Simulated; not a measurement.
The numbers below are computed, except where a source is named.
Coulomb parameter of the 5f shell of the californium ion Cf3+ in the model configuration [Rn] 5f7 6d2, as a second difference U = [E(n + 0.25) + E(n - 0.25) - 2 E(n)] / (0.25)^2 with all orbitals relaxed. "Bare": the charge of the atom changes with n. "Screened": the 6d shell takes up the change at fixed total charge, which measures U(5f,5f) + U(6d,6d) - 2 U(5f,6d). Code: a radial shooting solver on a logarithmic mesh with Libxc functionals. Model: scalar-relativistic Kohn-Sham, SCAN, spin-unpolarised, spherical densities, finite nucleus; meta-GGA in the generalised Kohn-Sham scheme; Fermi nuclear charge, rms radius 5.84 fm (estimated from 0.836 A^(1/3) + 0.57 fm).

| case | configuration | E - E(n) (eV) |
|---|---|---|
| start | [Rn] 5f7 6d2 | 0.000 |
| bare +0.25 | [Rn] 5f7.25 6d2 | -10.042 |
| bare -0.25 | [Rn] 5f6.75 6d2 | 11.039 |
| screened +0.25 | [Rn] 5f7.25 6d1.75 | -3.801 |
| screened -0.25 | [Rn] 5f6.75 6d2.25 | 4.003 |

U(bare) = 15.951 eV, U(screened by 6d) = 3.227 eV, against the Slater integral F0(5f,5f) = 23.256 eV with frozen orbitals.

Cost: 5 timed runs behind this took 0.21 s of wall time each, on one thread (processor not recorded).
